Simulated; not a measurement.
The berkelium ion Bk+ inside a hard spherical wall (all orbitals vanish at R), configuration held at [Rn] 5f9 7s1 and not refilled when levels cross. Method: scalar-relativistic Kohn-Sham, LDA (Slater exchange, VWN5 correlation), spin-unpolarised, spherical densities, finite nucleus; Fermi nuclear charge, rms radius 5.82 fm (estimated from 0.836 A^(1/3) + 0.57 fm); computed with a radial shooting solver on a logarithmic mesh with Libxc functionals. Eigenvalues in eV, with the zero of energy where the potential of the charges vanishes at infinity; a dash marks a level that is unbound or too diffuse for the functional's potential to be trusted. A positive occupied level is held by the wall or, in an anion where self-interaction has pushed it up, behind a barrier. The pressure on the wall is -dE/dV.

| R (bohr) | E (hartree) | kinetic (hartree) | e(6s) | e(6p) | e(5f) | e(7s) | e(6d, empty) | e(7p, empty) | pressure (GPa) |
|---|---|---|---|---|---|---|---|---|---|
| free | -32032.3975 | 38508.477 | -61.180 | -30.575 | -10.349 | -9.533 | -6.839 | -5.240 | 0 |
| 15 | -32032.3975 | 38508.477 | -61.180 | -30.575 | -10.349 | -9.533 | -6.839 | -5.239 | < 0.0001 |
| 12 | -32032.3975 | 38508.477 | -61.179 | -30.574 | -10.348 | -9.532 | -6.838 | -5.224 | 0.000253 |
| 10 | -32032.3973 | 38508.480 | -61.168 | -30.563 | -10.337 | -9.520 | -6.824 | -5.139 | 0.00592 |
| 8 | -32032.3949 | 38508.505 | -61.070 | -30.468 | -10.241 | -9.395 | -6.706 | -4.649 | 0.124 |
| 4 | -32031.9734 | 38510.756 | -57.100 | -26.778 | -6.043 | 1.272 | -0.432 | 14.718 | 92.4 |
| 3.5 | -32031.4637 | 38513.314 | -54.173 | -23.855 | -2.738 | 10.688 | 4.541 | 28.793 | 298 |
| 3 | -32030.1258 | 38519.687 | -48.394 | -17.505 | 3.949 | 30.547 | 14.775 | 56.034 | 1110 |
| 2.5 | -32026.1860 | 38536.890 | -35.846 | -2.193 | 18.133 | 75.816 | 38.038 | 113.37 | 4980 |
| 2 | -32012.7850 | 38589.771 | -2.883 | 40.705 | 50.645 | 190.02 | 98.770 | 248.90 | 28500 |

Cost: 10 timed runs behind this needed 0.2 to 0.26 s of wall time each (median 0.23 s), on one thread (processor not recorded).
